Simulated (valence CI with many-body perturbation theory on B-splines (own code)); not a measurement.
## Which ion has this spectrum?

A relativistic CI+MBPT calculation for an atom or ion with 82 electrons gives these levels (cm⁻¹):

| J | Parity | E | g |
| --- | --- | --- | --- |
| 0 | even | 0.0 |  |
| 1 | even | 34502 | 1.50 |
| 2 | even | 39922 | 1.22 |
| 2 | even | 79225 | 1.28 |
| 0 | even | 93286 |  |
| 2 | odd | 133809 | 1.73 |
| 1 | odd | 150921 | 0.87 |
| 2 | odd | 164755 | 1.43 |
| 2 | odd | 167555 | 0.81 |
| 3 | odd | 173010 | 1.26 |
| 1 | odd | 182931 | 0.95 |
| 2 | odd | 185059 | 1.17 |
| 3 | odd | 185124 | 1.18 |
| 0 | odd | 185689 |  |

The energies are calculated, with errors of perhaps 400 cm⁻¹, more in some levels.

Question: Which is it?
A. Ac7+
B. Bi+
C. At3+
D. Rn4+

Answer: D. Rn4+, ground level (6s^2 6p1/2^2) J=0.

Timing: the run behind this took 7.8 min (wall time) on one thread of Intel Xeon at 2.3 GHz. The host was shared with other jobs, which can slow a run.
